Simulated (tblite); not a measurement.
What does the GFN2-xTB structure of `n1nn(C(=O)C)c(c1)F` look like in three dimensions?

```
atom  x, y, z in Å
C1    -2.0878    0.4167    0.2390
C2    -1.0792   -0.6181   -0.1270
O3    -1.2813   -1.7480   -0.4541
N4     0.2514   -0.1166   -0.0507
N5     0.5352    1.1527    0.3122
N6     1.7855    1.3268    0.2958
C7     2.4144    0.1876   -0.0779
C8     1.4410   -0.7480   -0.3043
F9     1.5120   -2.0042   -0.6838
H10   -1.8977    0.7697    1.2501
H11   -3.0849   -0.0072    0.1672
H12   -1.9904    1.2724   -0.4254
H13    3.4775    0.1166   -0.1588
```

Any rigid rotation of these coordinates is as good. Atoms count from 1 in this order. Of the pairs four or more bonds apart, O3···F9 is among the closest relative to their van der Waals radii: 2.81 Å, 94 % of the sum of Bondi's values. N6 (pyridine-type nitrogen) is bent (angle 110.3°). The 3 C–N bonds span 1.354 Å (N6–C7, aromatic) to 1.424 Å (C2–N4, drawn single), a spread of 0.070 Å. The 5-membered ring N4–N5–N6–C7–C8 has internal angles of 105.8° to 110.3°; it is planar, 0.00 Å rms from its mean plane, widest ring torsion 0°.

Bonds between heavy atoms (Å): C1–C2 1.491, C2=O3 1.194, C2–N4 1.424, N4–N5 1.350, N5–N6 1.262, N6–C7 1.354, C7–C8 1.369, C8–F9 1.314, N4–C8 1.370.

Computed geometry: GFN2-xTB, gas phase.

Point group: Cs (every atom within 0.08 Å of its image). Its GFN2-xTB frequencies are all real (lowest 42 cm⁻¹). One conformer, not necessarily the lowest (C1–C2–N4–N5 0°). 3 starts were optimised and ended at 0.00, 0.00 and 3.54 kcal/mol (GFN2-xTB); the lowest of these is shown.

Wall time of the runs with 13 atoms in the input: GFN2-xTB geometry optimisation, 0.12 s; GFN2-xTB harmonic vibrations run, 0.26 s. They ran on one thread of Arm Neoverse V2. The times give a sense of scale, and aren't a controlled comparison. The hosts were shared with other jobs.
